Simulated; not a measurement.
Reactions of CH₇BFGaSi, SMILES `B[CH]([GaH2])[SiH2]F`.

Computed with an electronic-structure code on PBE0-D4/def2-TZVP structures; ΔE is electronic, products minus reactants. CCSD(T)/CBS adds triple-zeta CCSD(T) − MP2 to the extrapolated MP2 energy (def2 sets, frozen cores). This one scheme is used for every species. For Ga, Se outer-core shells are correlated without core-valence functions, which leaves a few kJ/mol of doubt a bond. Scalar relativity is left out up to krypton. Each species was taken in one conformer, which may not be the lowest. Close contacts that the SMILES don't draw, and that count in the energies: O···Ga 2.33 Å in `C[B]([GaH2])CO`.

(1) Order these by ΔE at CCSD(T)/CBS, lowest first. (Estimate.)
A. `B[CH]([GaH2])[SiH2]F` + `OC[SeH]` → `F[SiH2]OC[SeH]` + `B[CH2][GaH2]`
B. `B[CH]([GaH2])[SiH2]F` + HCl → `[Cl][GaH2]` + `BC[SiH2]F`
C. `B[CH]([GaH2])[SiH2]F` + `O[SiH3]` → `F[SiH2]O[SiH3]` + `B[CH2][GaH2]`
D. `B[CH]([GaH2])[SiH2]F` + `BC[SiH3]` → `BC([SiH3])[SiH2]F` + `B[CH2][GaH2]`
E. `B[CH]([GaH2])[SiH2]F` + `CC(=O)O` → `CC(=O)O[SiH2]F` + `B[CH2][GaH2]`
F. `B[CH]([GaH2])[SiH2]F` + `NB1CS1` → `[GaH2][NH]B1CS1` + `BC[SiH2]F`
G. `B[CH]([GaH2])[SiH2]F` + H₂Se → `F[SiH2][SeH]` + `B[CH2][GaH2]`
H. `B[CH]([GaH2])[SiH2]F` + `CBCO` → `C[B]([GaH2])CO` + `BC[SiH2]F`

Largest T1 diagnostic: 0.015, for `CC(=O)O`.

Results:

(1) C (-24.0 kcal/mol), B (-22.1 kcal/mol), A (-19.3 kcal/mol), E (-16.2 kcal/mol), G (-8.8 kcal/mol), F (-5.2 kcal/mol), D (+1.6 kcal/mol), H (+7.1 kcal/mol).

Wall times of runs on species here (2 to 13 atoms): PBE0-D4/def2-TZVP relaxation (19 runs), 0.65 to 92 s each on 2 to 4 threads, plus one NVIDIA H100 GPU for 2 of the runs; PBE0-D4/def2-TZVP vibrational analysis (18 runs), 1.5 s to 4.9 min each on 2 to 4 threads, plus one NVIDIA H100 GPU for 2 of the runs. They ran on various AMD EPYC, Arm Neoverse and Intel Xeon processors (where recorded). Some hosts and some GPUs were shared, and the program was a development build.
